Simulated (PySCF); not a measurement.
A series of related molecules.

All values: PBE0/def2-SVPD (PySCF) at GFN2-xTB geometries, gas phase, one conformer each. Core orbitals are frozen in the response; Δα² is half the sum of the squared differences of the principal polarisabilities.

Question: Rank by dipole moment, lowest first.
A. `[CH2:1]=[CH:2][C:3]1=[C:4]([CH2:5][F:6])[CH2:7]1` with C1–C2–C3–C4 180°, C3–C4–C5–F6 0°
B. `[CH2:1]=[CH:2][CH2:3][C:4]1=[C:5]([CH2:6][F:7])[CH2:8]1` with C1–C2–C3–C4 120°, C2–C3–C4–C5 -4°, C4–C5–C6–F7 116°
C. `[CH2:1]=[C:2]([CH3:3])[C:4]1=[C:5]([CH2:6][F:7])[CH2:8]1` with C1–C2–C4–C5 180°, C4–C5–C6–F7 0°
D. `[F:1][CH2:2][C:3]1=[C:4]([CH2:5][SiH3:6])[CH2:7]1` with F1–C2–C3–C4 -107°, C3–C4–C5–Si6 104°
E. `[F:1][CH2:2][C:3]1=[C:4]([C:5]([F:6])([F:7])[F:8])[CH2:9]1` with F1–C2–C3–C4 0°
F. `[CH3:1][C:2]#[C:3][C:4]1=[C:5]([CH2:6][F:7])[CH2:8]1` with C4–C5–C6–F7 1°

Answer: C (0.96 D), F (1.15 D), A (1.30 D), B (2.31 D), D (2.51 D), E (3.81 D).

Question: Rank by mean static polarisability, highest first.
A. `FCC1=C(C(F)(F)F)C1`
B. `CC#CC1=C(CF)C1`
C. `C=CC1=C(CF)C1`
D. `C1(CC=C)CC=1CF`
E. `C=C(C)C1=C(CF)C1`

Answer: B (13.56 Å³), E (13.16 Å³), D (12.47 Å³), C (11.55 Å³), A (9.18 Å³).

Question: Rank by HOMO–LUMO gap, lowest first.
A. `FCC1=C(C[SiH3])C1`
B. `C1(CF)CC=1C#CC`
C. `C=CC1=C(CF)C1`
D. `C=CCC1=C(CF)C1`

Answer: C (5.43 eV), B (5.69 eV), A (6.56 eV), D (6.92 eV).

All values together:

```tsv
SMILES	formula	μ (D)	HOMO (eV)	LUMO (eV)	α (Å³)	Δα (Å³)	electrons	α per electron (Å³)
C=CC1=C(CF)C1	C6H7F	1.30	-6.57	-1.14	11.55	8.56	52	0.222
CC#CC1=C(CF)C1	C7H7F	1.15	-6.52	-0.83	13.56	11.93	58	0.234
FCC1=C(C[SiH3])C1	C5H9FSi	2.51	-6.90	-0.34	13.16	5.13	62	0.212
FCC1=C(C(F)(F)F)C1	C5H4F4	3.81	-8.04	-1.04	9.18	3.35	70	0.131
C=C(C)C1=C(CF)C1	C7H9F	0.96	-6.49	-0.97	13.16	8.07	60	0.219
C=CCC1=C(CF)C1	C7H9F	2.31	-7.12	-0.20	12.47	4.62	60	0.208
```

Conformers: `[CH2:1]=[CH:2][C:3]1=[C:4]([CH2:5][F:6])[CH2:7]1` with C1–C2–C3–C4 180°, C3–C4–C5–F6 0°; `[CH3:1][C:2]#[C:3][C:4]1=[C:5]([CH2:6][F:7])[CH2:8]1` with C4–C5–C6–F7 1°; `[F:1][CH2:2][C:3]1=[C:4]([CH2:5][SiH3:6])[CH2:7]1` with F1–C2–C3–C4 -107°, C3–C4–C5–Si6 104°; `[F:1][CH2:2][C:3]1=[C:4]([C:5]([F:6])([F:7])[F:8])[CH2:9]1` with F1–C2–C3–C4 0°; `[CH2:1]=[C:2]([CH3:3])[C:4]1=[C:5]([CH2:6][F:7])[CH2:8]1` with C1–C2–C4–C5 180°, C4–C5–C6–F7 0°; `[CH2:1]=[CH:2][CH2:3][C:4]1=[C:5]([CH2:6][F:7])[CH2:8]1` with C1–C2–C3–C4 120°, C2–C3–C4–C5 -4°, C4–C5–C6–F7 116°.

Question: How closely does the mean polarisability follow the number of electrons in this set?

Answer: The correlation coefficient is -0.54; α per electron runs from 0.131 to 0.234 Å³.

Timing: 6 timed runs behind this (TDDFT PBE0/def2-SVPD; inputs of 13 to 17 atoms) needed 54 to 91 s of wall time each (median 81 s), on one thread of Arm Neoverse N1. The hosts were shared, so the times are rough.
